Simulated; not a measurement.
Final energies of [HfCl2(OH)]+ ([OH][Hf+]([Cl])[Cl]) in kcal/mol relative to the state "singlet", each level at its own relaxed geometry (unnamed code in def2-TZVP with def2 ECPs; open shells unrestricted; singlets unrestricted at PBE, unrestricted at r2SCAN, unrestricted at B3LYP (VWN5), unrestricted at PBE0). A star marks a level that ends at another structure (bonds, symmetry or shape) than PBE0. These are local relaxations, not a global search.

The multiplicity alone is fixed; the levels may sit in different spatial states of the open shells.

The structure taken as zero, at PBE0/def2-TZVP with def2 ECPs:

```xyz
5

Hf    -0.1652    -0.1312    -0.7404
Cl    -2.1245    -1.0964    -0.1182
Cl    -0.4720     2.0971    -1.0538
O      1.1145    -0.4140     0.5564
H      1.6473    -0.4556     1.3559
```
Charge +1, spin multiplicity 1.

Some of these ends are very flat (a mode under 20 cm⁻¹), so their symmetry is not resolved and earns no star.

```
state                                                                          ends at PBE0 as    PBE  r2SCAN  B3LYP (VWN5)  PBE0
-------  -------------------------------------------------------------------------------------  -----  ------  ------------  ----
singlet                             bonds of the start, pyramidal, angles summing to 330° (Cs)    0.0     0.0           0.0   0.0
triplet  bonds of the start, T-shaped, trans Cl/O, with a short Cl···Cl contact of 2.71 Å (Cs)  81.7*   84.0*          80.3  82.7
```

* triplet, PBE: same bonds, trigonal planar (C2v); against PBE0: Cl–Hf 2.41 against 2.37/2.49 Å; sorted bond angles differing by up to 59°, perhaps another electronic state.
* triplet, r2SCAN: same bonds, trigonal planar (C2v); against PBE0: Cl–Hf 2.41 against 2.37/2.49 Å; sorted bond angles differing by up to 58°, perhaps another electronic state.

Spin–orbit coupling is left out, which matters for heavy atoms.
